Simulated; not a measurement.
Spin states of TaH, started linear. Each multiplicity (5, 7) was relaxed separately, from its own PBE0/def2-TZVP with def2 ECPs geometry; that of the quintet:

```xyz
2

Ta     0.0050    -0.0195    -0.8868
H     -0.0050     0.0195     0.8868
```

Charge 0. Energies are electronic, without zero-point terms. Runs at multiplicity 1, 3 are not shown (unconverged, doubtful or too high), so this orders the listed states alone. The multiplicity alone is fixed; the spatial state is the one that the search reached.

Results with CCSD(T)/def2-TZVP with def2 ECPs (unrestricted):

| state | ΔE (kcal/mol) | <S²> of the reference | point group | bonding | Hessian |
|---|---|---|---|---|---|
| quintet | 0.0 | 6.01 | C∞v | same bonds | minimum |
| septet | 73.8 | 12.01 | C∞v | separated Ta + H (closest contact Ta···H 5.1 Å) | shallow minimum of a very loose contact (lowest mode 30 cm⁻¹) |

- quintet: Bond lengths (Å): Ta1–H2 1.793.
- septet: Shortest distance (Å): Ta1···H2 5.08.

Frozen orbitals beyond the core potentials: 0. Spin–orbit coupling is left out, which matters for heavy atoms.
septet: Which piece holds the spin is not read from the run.
septet: Distances between the pieces and their soft modes are only loosely converged.
